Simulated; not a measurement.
Ideal-gas functions of `Brc1ccco1` at 400 K and 1 bar, from a frequency run at PBE0-D4/def2-TZVP.

Molar mass 146.97 g/mol, point group Cs (symmetry number 1), electronic degeneracy 1, moments of inertia 53.98, 374.932, 428.912 u Å². Harmonic wavenumbers (cm⁻¹, unscaled): 205, 267, 381, 618, 641, 747, 819, 877, 901, 931, 1033, 1098, 1158, 1217, 1252, 1416, 1522, 1617, 3271, 3291, 3304.

Use S(trans) = R[1.5 ln M + 2.5 ln T − 1.1517]; rotational temperatures θ = 24.2544 K / I; S(rot) = R[ln(√π/σ · √(T³/θAθBθC)) + 1.5]; for each mode x = 1.438777 ν̃/T, S = R[x/(eˣ − 1) − ln(1 − e⁻ˣ)] and H = RT x/(eˣ − 1); 1 cm⁻¹ = 0.0119627 kJ/mol; R = 8.31446 J/(mol·K).

Problem. By hand: the entropy, in J/(mol·K).

Solution. Translation 177.2. Rotation: θ = 0.4493, 0.0647, 0.0565 K, giving 118.6. Vibration, mode by mode: 11.03, 8.96, 6.32, 3.20, 3.00, 2.22, 1.81, 1.53, 1.43, 1.31, 0.98, 0.81, 0.68, 0.57, 0.51, 0.31, 0.23, 0.17, 0.00, 0.00, 0.00, in all 45.1. Electronic 0.0. Sum 340.9 J/(mol·K).

Problem. By hand: H − E and G − E in kJ/mol, counted from the electronic energy.

Solution. Zero-point energy ½ × 26566 × 0.0119627 = 158.9; thermal vibration 11.4; translation, rotation and pV give 4 RT = 13.3. H − E = 183.6 kJ/mol, and G − E = 183.6 − 400 × 340.9/1000 = 47.2 kJ/mol.

Vibration gives 13 % of the entropy.

Wall times of runs on this molecule (9 atoms): PBE0-D4/def2-TZVP relaxation, 27 s; PBE0-D4/def2-TZVP vibrational analysis, 3 min. They ran on 4 threads of Arm Neoverse V2. The hosts were shared, and the program was a development build.
